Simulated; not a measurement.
Results of a calculation; reference values are marked as such.
Isoelectronic series with 19 electrons, each ion in its NIST ground configuration. Code: a radial shooting solver on a logarithmic mesh with Libxc functionals. Model: scalar-relativistic Kohn-Sham, PBE, spin-unpolarised, spherical densities, finite nucleus; Fermi nuclear charge, rms radius of each element as measured or else 0.836 A^(1/3) + 0.57 fm. Total energies (hartree) and mean radii <r> (bohr) (* marks an orbital that is empty in some or all of the ions):

ion    configuration  E (hartree)     4d*     4p*     4s*      3d      3p      3s       2p
Bh88+       [Ar] 3d1  -31079.9361  0.2192  0.2258  0.2134  0.1058  0.1171  0.1115  0.04373
Hs89+       [Ar] 3d1  -31809.0196  0.2167  0.2231  0.2103  0.1047  0.1157  0.1098  0.04320
Mt90+       [Ar] 3d1  -32550.9004  0.2143  0.2205  0.2073  0.1035  0.1144  0.1081  0.04269
Ds91+       [Ar] 3d1  -33307.5236  0.2119  0.2179  0.2044  0.1024  0.1130  0.1064  0.04218

Timing: 4 timed runs behind this needed 0.12 s of wall time each, on one thread (processor not recorded).
